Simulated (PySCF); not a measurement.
PySCF 2.14 output of an unrestricted PBE calculation on a single atom or ion in cc-pVDZ-X2C (9s8p6d4f1g, 100 functions), with scalar relativity by spin-free X2C-1e:

```
SCF conv_tol = 1e-09
number electrons alpha = 52  beta = 44
    J. P. Perdew, K. Burke, and M. Ernzerhof.,  Phys. Rev. Lett. 77, 3865 (1996)
    J. P. Perdew, K. Burke, and M. Ernzerhof.,  Phys. Rev. Lett. 78, 1396 (1997)
    J. P. Perdew, K. Burke, and M. Ernzerhof.,  Phys. Rev. Lett. 77, 3865 (1996)
    J. P. Perdew, K. Burke, and M. Ernzerhof.,  Phys. Rev. Lett. 78, 1396 (1997)
cycle= 1 E= -31228.2535115912  delta_E= -0.0206  |g|= 0.0546  |ddm|= 0.895
cycle= 2 E= -31228.2534542271  delta_E= 5.74e-05  |g|= 0.0443  |ddm|= 0.105
cycle= 3 E= -31228.2537453773  delta_E= -0.000291  |g|= 0.0114  |ddm|= 0.0553
cycle= 4 E= -31228.2537764633  delta_E= -3.11e-05  |g|= 0.000709  |ddm|= 0.0195
cycle= 5 E= -31228.2537766701  delta_E= -2.07e-07  |g|= 0.000234  |ddm|= 0.0026
cycle= 6 E= -31228.2537765338  delta_E= 1.36e-07  |g|= 0.000588  |ddm|= 0.00374
cycle= 7 E= -31228.2537766964  delta_E= -1.63e-07  |g|= 2.44e-06  |ddm|= 0.00272
cycle= 8 E= -31228.2537766964  delta_E= -3.64e-12  |g|= 1.57e-07  |ddm|= 1.6e-05
converged SCF energy = -31228.2537766964  <S^2> = 20.007534  2S+1 = 9.0016741
```

The run itself started from symmetry-adapted Hartree-Fock orbitals and held the occupation by maximum overlap, on a logarithmic radial grid, so the iterations belong to that start.

Question: Which element, charge and spin multiplicity is this?

Answer: Cm (curium, neutral), multiplicity 9; the state was [Rn] 5f6 6d2 7s2, one real determinant (an excited configuration).

⟨L²⟩ = 24.04 against 42 for a pure I term, so this real determinant mixes terms. Spin-orbit coupling, absent here, splits the open shell strongly.
